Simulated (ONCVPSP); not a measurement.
**What one change does to a pseudopotential (Fr (Z = 87), ONCV)**

* Element: francium (Fr)
* Generator: ONCVPSP 4.0.1
* Type: optimised norm-conserving Vanderbilt (ONCV)
* Functional: PBE
* Relativity: scalar-relativistic
* Frozen core: [Xe] 4f14 5d10 6s2
* Valence charge: 7
* Reference configuration: 6p6 7s0.75 7p0.25
* Partial waves: 7s: rc 4.00 bohr, ncon 4, nbas 8, qcut 1.5 1/bohr, 2 projectors, debl 3.4 Ha; 6p+7p: rc 3.80 bohr, ncon 4, nbas 7, qcut 4.1 1/bohr, 2 projectors; d scattering state at 0.05 Ha: rc 4.00 bohr, ncon 4, nbas 9, qcut 2 1/bohr, 3 projectors, debl 1.7 Ha; f scattering state at 0.2 Ha: rc 3.80 bohr, ncon 5, nbas 10, qcut 3 1/bohr, local
* Local potential: the f channel
* Core correction: Teter function, fcfact 2.5, rcfact 1.8

Change: core correction Teter function, fcfact 3, rcfact 1.65.

Cutoffs: the cutoffs (Ha) at which the residual kinetic energy of the hardest occupied pseudo-wave falls to 1 and 0.1 mHa per electron; they do not see the model core or the augmentation charge, which bear on the density cutoff. Errors are all-electron minus pseudo energies relative to the spin-unpolarised reference configuration.

Problem. Predict the effect on cutoff, ghosts and configuration errors.

Solution. The potential gets neither clearly harder nor softer (3.4 Ha and 4.3 Ha → 3.4 Ha and 4.3 Ha); both files keep a bound ghost (p, s); of the 4 tests that both files solve, the error grows in 0 and shrinks in 4 by more than 15 % and 0.3 meV (median size 7.1 → 4.3 meV). A model core, the more so a compact one, raises the density cutoff, which this test does not measure.

```csv
quantity,base,changed
"cutoff, loose",3.4 Ha,3.4 Ha
"cutoff, tight",4.3 Ha,4.3 Ha
bound ghosts,"s, p","s, p"
GHOST(+) flags under 300 eV,"s at 86.8 eV, d at 127.0 eV","s at 86.8 eV, d at 127.0 eV"
"error for 6p6 7s1 7p0, meV [ΔE -0.39 eV]",-1.3,-0.8
"error for 6p6 7s0 7p0, meV [ΔE 3.64 eV]",-22,-10
"error for 6p6 7s0.5 7p0, meV [ΔE 1.14 eV]",-2.2,-0.7
"error for 6p6 7s0 7p1, meV [ΔE 1.21 eV]",-12,-7.8
s: phases at 4.05 bohr within 0.05 rad from the reference energy up to (Ha; the scan ends near 5),1.0,1.0
p: phases at 3.86 bohr within 0.05 rad from the reference energy up to (Ha; the scan ends near 5),0.3,0.3
d: phases at 4.05 bohr within 0.05 rad from the reference energy up to (Ha; the scan ends near 5),4.6,4.6
f: phases at 3.86 bohr within 0.05 rad from the reference energy up to (Ha; the scan ends near 5),0.3,0.3
"rms error of d²Exc/dni dnj with the model core, mHa",1.38,0.86
```

Base: The cutoffs count occupied waves only; projector 2 of the s channel, the hardest unoccupied one, needs 18 Ha at the loose tolerance. Changed file: The cutoffs count occupied waves only; projector 2 of the s channel, the hardest unoccupied one, needs 18 Ha at the loose tolerance. A true bound ghost makes a file unfit for plane-wave use even where its test errors are small: the radial tests pick states by their node count and pass the ghost by.

Timing: two timed runs behind this needed 10 s of wall time each, on one thread (processor not recorded).
